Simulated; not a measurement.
System: AlOH3, charge 0, singlet.
wB97X-D3(BJ)/def2-SVP geometry:
```
Al
O 1 1.6278
H 1 1.5647 2 165.48
H 2 1.5808 1 66.31 3 -180.00
H 4 0.8927 2 144.98 1 0.00
```
Charge 0, spin multiplicity 1.

Hartree-Fock and CCSD(T) correlation energies in hartree. Radicals and triplets start from unrestricted determinants; spin-orbit coupling is neglected. Cores are frozen in correlated methods. No relativity. The T1 diagnostic of H3AlO (saddle point or complex, singlet) reaches 0.024 in the sets run.

```csv
basis,X,E(HF),"E(corr, CCSD(T))"
cc-pV(T+d)Z,3,-318.47796,-0.38927
cc-pV(Q+d)Z,4,-318.48755,-0.41350
cc-pV(5+d)Z,5,-318.48990,withheld
```

Problem. Fit E(corr) = E∞ + A/X³ to X = 3 and 4, predict X = 5, and compare with the run.

Solution. A = (-0.38927 - (-0.41350))/(1/27 - 1/64) = 1.1316; E∞ = -0.41350 - A/64 = -0.43118; at X = 5, E∞ + A/125 = -0.42213. The run gave -0.42220, 0.07 mEh below the prediction. The same form on X = 4 and 5 gives E∞ = -0.43133, 0.15 mEh below the first estimate.
